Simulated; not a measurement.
Sb2, triplet, geometry from GFN2-xTB (a higher spin typed on purpose: for a closed-shell molecule this is an excited state) (core potentials on Sb); B3LYP/def2-SVP.

A correct input:

The input:
Input:
```yaml
crystal:
  periodic: [false, false, false]
  atoms:
    - {symbol: Sb, position_ang: [-0.00000000, -0.00000000, -1.35280165]}
    - {symbol: Sb, position_ang: [0.00000000, 0.00000000, 1.35280165]}
basis:
  gaussian:
    orbitals: def2-SVP
hamiltonian:
  xc: b3lyp
magnetization: {spin_polarized: true, initial_magnetization: 2}
```

It converges to -480.63527 Eh.

Edit:
```diff
   xc: b3lyp
+total_charge: 1
 magnetization: {spin_polarized: true, initial_magnetization: 2}
```

What happens when this is run?

The charge was typed as 1. The program stops before any SCF cycle: `Error: a molecule whose nuclei and cores have a total charge of 46 cannot have a net charge of 1 together with 2 unpaired electrons`.

Edit:
```diff
 magnetization: {spin_polarized: true, initial_magnetization: 2}
+total_charge: 0.5
```

What happens when this is run?

The charge isn't a whole number. The program stops before any SCF cycle: `Error: invalid value for 'total_charge': a molecule in open space takes a whole number`.

Edit:
```diff
   xc: b3lyp
-magnetization: {spin_polarized: true, initial_magnetization: 2}
+magnetization: {spin_polarized: true, initial_magnetization: 3}
```

Predict the outcome of the edited job.

initial_magnetization was given the multiplicity, not the unpaired electrons. The program stops before any SCF cycle: `Error: a molecule whose nuclei and cores have a total charge of 46 cannot have a net charge of 0 together with 3 unpaired electrons`.

Edit:
Input:
```diff
 hamiltonian:
-  xc: b3lyp
+  xc: b3lypx
 magnetization: {spin_polarized: true, initial_magnetization: 2}
```

What happens when this is run?

The functional is misspelt as b3lypx. The program stops before any SCF cycle: `Error: YAML parse error: error: line 10 column 7: hamiltonian.xc: unknown variant 'b3lypx', expected one of 'lda', 'lda-pw', 'pw92', 'pbe', 'pbesol', 'rpbe', 'revpbe', 'blyp', 'pbe0', 'revpbe0', 'b3lyp', 'b3lyp5', 'hse06', 'wpbeh', 'hiss', 'lc_wpbe', 'cam_b3ly`.
